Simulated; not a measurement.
All-electron atom: Es XXXIII in [Kr] 4d10 4f14 5s2 5p5.

Method: Dirac Kohn-Sham, BLYP, spin-unpolarised, spherical densities, finite nucleus; open shells fill j = l - 1/2 first; Fermi nuclear charge, rms radius 5.85 fm (estimated from 0.836 A^(1/3) + 0.57 fm); computed with a radial shooting solver on a logarithmic mesh with Libxc functionals.

Energy parts (hartree):
total: -33520.7485
kinetic: 42963.8473
electron-nucleus: -85836.4258
Hartree: 9864.2115
exchange-correlation: -512.3815

Orbitals (lengths in bohr, moments of r in powers of bohr):
orbital  occ.  eigenvalue (hartree)  <1/r>      <r^2>      <r>
1s1/2       2             -5129.172  140.5  0.0002116  0.01220
2s1/2       2             -1014.511  36.19   0.003074  0.05031
2p1/2       2             -983.4845  36.25   0.002076  0.04024
2p3/2       4             -779.4562  24.83   0.003231  0.05146
3s1/2       2             -287.7291  13.06    0.01992   0.1313
3p1/2       2             -273.2596  12.99    0.01771   0.1227
3p3/2       4             -225.2136  9.959    0.02371   0.1427
3d3/2       4             -202.4065  9.863    0.01760   0.1225
3d5/2       6             -193.0844  9.302    0.01917   0.1282
4s1/2       2             -100.8930  5.646    0.08992   0.2820
4p1/2       2             -94.14909  5.546    0.08853   0.2787
4p3/2       4             -80.93113  4.509     0.1132   0.3158
4d3/2       4             -70.25682  4.346     0.1095   0.3086
4d5/2       6             -67.86484  4.150     0.1168   0.3190
4f5/2       6             -53.85398  3.928     0.1034   0.2992
4f7/2       8             -53.17742  3.855     0.1066   0.3040
5s1/2       2             -46.66719  2.742     0.3297   0.5437
5p1/2       2             -43.72026  2.660     0.3421   0.5529
5p3/2       3             -39.55249  2.297     0.4147   0.6092

The highest occupied level is 5p3/2 at -1076.3 eV. The electron density at the nucleus is 1.121e+07 e/bohr^3. Summed over all electrons, <r^2> = 6.389 bohr^2, which gives a Langevin (diamagnetic) susceptibility term of -5.06 x 10^-6 cm^3/mol. For comparison, the ionisation energy in NIST's Atomic Spectra Database is 1100 eV (theoretical). In exact Kohn-Sham theory the highest level is minus the ionisation energy, but local and semilocal functionals leave it too shallow, through self-interaction and a potential that decays too fast; potentials with the right tail come closer. The density falls to 0.001 e/bohr^3 at r = 1.35 bohr.

Beside tabulated values, note that spin-unpolarised runs miss the spin-polarisation part of the exchange energy of open shells.

Timing: the run behind this took 0.12 s on one thread (processor not recorded).
